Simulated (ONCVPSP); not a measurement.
**Plane-wave convergence, ONCV potential for radium**

```
Element                 : radium
Generator               : ONCVPSP 4.0.1
Type                    : optimised norm-conserving Vanderbilt (ONCV)
Functional              : LDA (Perdew-Zunger)
Relativity              : scalar-relativistic
Frozen core             : [Xe] 4f14 5d10
Valence charge          : 10
Reference configuration : 6s2 6p6 7s1.5 7p0.5
Partial waves           : 6s+7s: rc 2.60 bohr, ncon 4, nbas 7, qcut 3.9 1/bohr, 2 projectors; 6p+7p: rc 3.15 bohr, ncon 4, nbas 9, qcut 3.7 1/bohr, 2 projectors; d scattering state at 0.08 Ha: rc 3.40 bohr, ncon 5, nbas 9, qcut 2.6 1/bohr, 1 projector; f scattering state at 0.08 Ha: rc 2.75 bohr, ncon 4, nbas 7, qcut 3.7 1/bohr, 2 projectors, debl 2.5 Ha
Local potential         : polynomial inside 2.35 bohr (lpopt 5, dvloc0 0 Ha)
Core correction         : Teter function, fcfact 4.75, rcfact 1.55
```

In the d channel the program set the typed energies aside and used 0.050 Ha.

**Question.** For each optimised wave give the share of its norm inside rc, the residual kinetic energy above qcut (Ha) and the cutoffs (Ha) for errors of 10, 1, 0.1 and 0.01 mHa per electron.

**Answer.**

```tsv
wave	norm inside rc	residual KE	10 mHa	1 mHa	0.1 mHa	0.01 mHa
6s	0.943	1.4e-04	4.4	6.3	8.0	18.7
7s	0.068	1.2e-04	2.0	5.9	7.8	19.8
6p	0.918	1.9e-06	2.7	3.6	4.3	5.4
7p	0.039	2.5e-06	1.8	2.8	3.6	4.5
d projector 1	0.114	2.2e-04	1.7	2.7	4.0	10.6
f projector 1	0.416	4.0e-02	13.4	25.1	30.5	45.2
f projector 2	0.216	7.0e-01	29.6	35.2	43.3	59.2
```

The occupied waves need 6.3 Ha and 8.0 Ha for 1 and 0.1 mHa. The cutoffs count occupied waves only; projector 2 of the f channel, the hardest unoccupied one, needs 35 Ha at the loose tolerance. Note: no bound ghost flagged; GHOST(+) flagged for s at 90.1 eV.

Timing: the ONCVPSP run behind this took 6.5 s of wall time on one thread (processor not recorded).
